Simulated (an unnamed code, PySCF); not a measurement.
System: CH5O2Sn, net charge 0, doublet state. It need not be the lowest isomer of its formula. 
Coordinates optimised at B3LYP-D3(BJ)/def2-TZVP (unnamed code):
```
Sn
O 1 1.9889
H 2 0.9645 1 112.40
O 1 2.0057 2 98.63 3 -28.94
H 4 0.9629 1 115.33 2 160.42
C 1 2.2113 2 101.54 3 -140.37
H 6 1.0863 1 110.23 2 -168.69
H 6 1.0872 7 111.48 1 -119.08
H 6 1.0888 7 111.57 8 -125.24
```
Charge 0, spin multiplicity 2.

Dipole moments at this geometry, in debye (magnitudes).

| level | program | dipole (D) |
|---|---|---|
| HF/def2-TZVPD | PySCF | 3.12 |
| BLYP/def2-TZVPD | unnamed code | 2.44 |
| BHLYP/def2-TZVPD | unnamed code | 2.90 |
| TPSSh/def2-TZVPD | PySCF | 2.50 |
| wB97M-V/def2-TZVPD | unnamed code | 2.72 |
| CCSD(T)/def2-SVPD | unnamed code | (withheld) |

Task: What belongs in the gaps?

Result: 
- CCSD(T)/def2-SVPD, dipole (D): 2.77
